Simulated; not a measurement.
The numbers below are computed, except where a source is named.
Species: Lr78+. Configuration: [Ar] 3d7.

Code: a radial shooting solver on a logarithmic mesh with Libxc functionals. Model: scalar-relativistic Kohn-Sham, LB94 model potential, spin-polarised, spherical densities, finite nucleus; open shells are filled with parallel spins first (spin-orbit coupling, left out, can overturn this in heavy ions); Fermi nuclear charge, rms radius 5.95 fm (estimated from 0.836 A^(1/3) + 0.57 fm).

Energy parts (eV):
kinetic: 1080292.83
electron-nucleus: -2005413.28
Hartree: 97249.36
(The LB94 potential has no energy functional, so no total or exchange-correlation energy is given.)

Orbitals (lengths in bohr, moments of r in powers of bohr; r(max) is where P^2 peaks):
orbital  occ.  eigenvalue (eV)    r(max)
1s up       1        -160427.4  0.006483
1s down     1        -160428.0  0.006483
2s up       1        -36286.10   0.04004
2s down     1        -36285.22   0.04004
2p up       3        -30012.80   0.03553
2p down     3        -30011.71   0.03553
3s up       1        -13538.23    0.1128
3s down     1        -13514.57    0.1129
3p up       3        -11798.40    0.1178
3p down     3        -11775.94    0.1178
3d up       5        -10653.44   0.09586
3d down     2        -10630.71   0.09582

The highest occupied level is 3d down at -10630.7 eV. Summed over all electrons, <r^2> = 0.2715 bohr^2, which gives a Langevin (diamagnetic) susceptibility term of -0.215 x 10^-6 cm^3/mol. The electron density at the nucleus is 1.769e+07 e/bohr^3 (large components only). The spin density at the nucleus is -101.0 e/bohr^3 (1s 71.1, 2s -619.8, 3s 447.7). The density falls to 0.001 e/bohr^3 at r = 0.44 bohr.

Timing: the run behind this took 0.19 s of wall time on one thread (processor not recorded).
